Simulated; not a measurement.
Rn+, 85 electrons, occupied as [Hg] 6p5 (the NIST ground configuration). All-electron calculation, Dirac Kohn-Sham, exchange-only LDA, spin-unpolarised, spherical densities, finite nucleus; open shells fill j = l - 1/2 first; Fermi nuclear charge, rms radius 5.6915 fm. Program: a radial shooting solver on a logarithmic mesh with Libxc functionals.

Radial electron density D(r) = 4 pi r^2 rho(r):

r (bohr),D(r) (e/bohr)
0.001113,18.66
0.001546,28.93
0.002129,43.13
0.002955,62.39
0.004069,84.83
0.005649,108.0
0.007779,124.6
0.0108,128.5
0.01487,120.1
0.02065,113.8
0.02843,129.2
0.03947,158.1
0.05479,157.5
0.07545,132.5
0.1047,144.1
0.1442,150.8
0.2002,100.8
0.2757,100.1
0.3828,97.71
0.5271,49.35
0.7318,31.44
1.008,21.47
1.399,9.963
1.927,5.352
2.674,2.407
3.713,0.5749
5.113,0.06111
7.097,0.001957

D(r) has 4 maxima, at r = 0.00997, 0.0463, 0.129, 0.326 bohr, and minima at 0.0198, 0.0824, 0.233 bohr, inside which lie 2.04, 11.02, 30.21 electrons.

The run behind this needed 0.31 s of wall time on one thread (processor not recorded).
